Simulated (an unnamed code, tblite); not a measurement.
Removing an electron: SiMeF3 (CH3F3Si). Total charge 0; singlet. Geometry: PBE-D4/def2-SVP. The unnamed code, gas phase; energy differences of separate SCF runs; the oxidised species was run as a doublet alone.

```xyz
8

Si    0.231   -0.655    0.476
C    -0.275    0.780   -0.566
H     0.015    1.733   -0.082
H    -1.373    0.784   -0.716
H     0.213    0.730   -1.560
F    -0.190   -2.067   -0.198
F    -0.456   -0.606    1.943
F     1.835   -0.698    0.704
```

The xTB rows come from tblite.

| level | −HOMO (eV) | vertical IE (eV) | −LUMO (eV) | HOMO–LUMO gap (eV) |
| --- | --- | --- | --- | --- |
| GFN1-xTB | 13.03 | 16.48 | 4.53 | 8.50 |
| GFN2-xTB | 12.79 | 16.32 | 4.35 | 8.44 |
| PBE-D4/def2-TZVP | 8.98 | 12.47 | 0.21 | 8.77 |
| r2SCAN-D4/def2-TZVP | 9.35 | 12.68 | -0.51 | 9.85 |
| PBE0-D4/def2-TZVP | 10.55 | 12.98 | -0.67 | 11.22 |

Relaxing the oxidised species (PBE-D4/def2-SVP) changes its energy by -0.94 eV at PBE-D4/def2-TZVP, so the adiabatic ionisation energy to this nearest minimum is 11.54 eV. At PBE0-D4/def2-TZVP it is 11.73 eV.   Raw xTB energy differences between charge states are shifted by several eV; the methods need an empirical correction for them.
